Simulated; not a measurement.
A set of 12 reactions (substitution), with CCSD(T)/CBS values in kJ/mol:

```json
{"reaction": "`CCCCCCCCCCCC` + `CC[TeH]` → `CC[Te]C` + `CCCCCCCCCCC`", "ΔE": "-15.8"}
{"reaction": "`C=NC=N` + `[OH][AlH2]` → `N=C[O][AlH2]` + `C=N`", "ΔE": "15.0"}
{"reaction": "`C#[C][Al]([Cl])[Cl]` + `N[SiH3]` → `C#CN[SiH3]` + `[Cl][AlH][Cl]`", "ΔE": "114.3"}
{"reaction": "`CS[SiH](N)[SiH3]` + `CCN` → `CCNC` + `N[SiH]([SiH3])S`", "ΔE": "17.7"}
{"reaction": "`CCB(Cl)Br` + `O[SiH]([SiH3])S` → `CO[SiH]([SiH3])S` + `CB(Cl)Br`", "ΔE": "42.0"}
{"reaction": "`C[SiH2]CB(F)F` + `[F][Sn][SH]` → `C[S][Sn][F]` + `FB(F)C[SiH3]`", "ΔE": "57.5"}
{"reaction": "`CO[Si](C)(N)Br` + `OB(F)Br` → `COB(F)Br` + `C[Si](N)(O)Br`", "ΔE": "-2.6"}
{"reaction": "`F[CH2][InH][SiH3]` + `[SiH3]S` → `FCS[SiH3]` + `[SiH3][InH2]`", "ΔE": "10.9"}
{"reaction": "`NB(O)CO` + `O[SiH2]F` → `OCO[SiH2]F` + `NBO`", "ΔE": "41.0"}
{"reaction": "`COC=O` + `COB(O)F` → `COB(F)OC` + `O=CO`", "ΔE": "13.8"}
{"reaction": "`C=C=C[SiH2]C` + `Cl[SiH2][SeH]` → `C[Se][SiH2]Cl` + `C=C=C[SiH3]`", "ΔE": "43.4"}
{"reaction": "`[SiH3][CH2][AlH][CH2]Cl` + `N[SiH2]F` → `F[SiH2]NC[SiH3]` + `[AlH2][CH2]Cl`", "ΔE": "135.0"}
```

Computed with an electronic-structure code on PBE0-D4/def2-TZVP structures; ΔE is electronic, products minus reactants. CBS: MP2 limit from def2 TZ/QZ plus the TZ coupled-cluster correction, frozen cores. This one scheme is used for every species. DFT in def2-TZVPP. def2 core potentials past Kr. For Br, In, Se, Sn, Te outer-core shells are correlated without core-valence functions, which leaves a few kJ/mol of doubt a bond. Scalar relativity is left out up to krypton. One conformer a species, not always the lowest. Close contacts that the SMILES don't draw, and that count in the energies: Cl···Al 2.48 Å in `[SiH3][CH2][AlH][CH2]Cl`.

Give the mean, mean absolute and largest difference (level minus CCSD(T)/CBS, kJ/mol) for: r2SCAN-D4, PBE0-D4, ωB97X-V, ωB97M-V, B2PLYP, PBE, r2SCAN, PBE0, SCS-MP2/def2-TZVPP, CCSD(T)/def2-TZVPP, HF/def2-QZVPP, SCS-MP2/def2-QZVPP, HF/CBS(def2), CCSD/CBS(def2). (Best estimate.)

Computed: 
```json
{"level": "r2SCAN-D4", "mean": "-1.3", "mean absolute": "3.9", "largest": "-10.9"}
{"level": "PBE0-D4", "mean": "-2.8", "mean absolute": "3.9", "largest": "-20.2"}
{"level": "ωB97X-V", "mean": "-3.7", "mean absolute": "5.3", "largest": "-14.7"}
{"level": "ωB97M-V", "mean": "-1.5", "mean absolute": "3.7", "largest": "-9.9"}
{"level": "B2PLYP", "mean": "-3.1", "mean absolute": "3.1", "largest": "-7.8"}
{"level": "PBE", "mean": "-4.6", "mean absolute": "4.6", "largest": "-23.1"}
{"level": "r2SCAN", "mean": "-1.7", "mean absolute": "3.7", "largest": "-10.9"}
{"level": "PBE0", "mean": "-3.4", "mean absolute": "3.5", "largest": "-20.2"}
{"level": "SCS-MP2/def2-TZVPP", "mean": "-1.7", "mean absolute": "2.0", "largest": "-6.8"}
{"level": "CCSD(T)/def2-TZVPP", "mean": "-0.7", "mean absolute": "2.0", "largest": "5.1"}
{"level": "HF/def2-QZVPP", "mean": "-7.2", "mean absolute": "7.4", "largest": "-16.0"}
{"level": "SCS-MP2/def2-QZVPP", "mean": "-1.2", "mean absolute": "1.5", "largest": "-4.0"}
{"level": "HF/CBS(def2)", "mean": "-7.2", "mean absolute": "7.4", "largest": "-16.0"}
{"level": "CCSD/CBS(def2)", "mean": "-0.4", "mean absolute": "1.1", "largest": "-2.9"}
```

The largest T1 diagnostic in the set is 0.016, for `[F][Sn][SH]` (customary mark 0.02).

CCSD(T)/CBS is a level of theory with its own doubt, and the functionals carry their triple-zeta basis error, so these figures describe this set and don't rank the functionals.

Wall times of runs on species here (4 to 38 atoms): PBE0-D4/def2-TZVPP single point (48 runs), 0.5 to 22 s each on 2 to 11 threads, plus one NVIDIA H100 GPU for 5 of the runs; wB97X-V/def2-TZVPP single point (48 runs), 1.3 to 25 s each on 2 to 11 threads, plus one NVIDIA H100 GPU for 5 of the runs; wB97M-V/def2-TZVPP single point (48 runs), 1.6 to 39 s each on 2 to 11 threads, plus one NVIDIA H100 GPU for 5 of the runs; MP2/def2-QZVPP single point (40 runs), 3.2 to 96 s each on 2 to 11 threads, plus one NVIDIA H100 GPU for 6 of the runs; CCSD(T)/def2-QZVPP single point (8 runs), 6.5 s to 8 min each on 2 to 4 threads, plus one NVIDIA H100 GPU for 2 of the runs; PBE0-D4/def2-TZVP vibrational analysis (36 runs), 10 s to 10 min each on 2 to 4 threads. They ran on various AMD EPYC, Arm Neoverse and Intel Xeon processors (where recorded). Some hosts and some GPUs were shared, so the times are rough. The program was a development build.
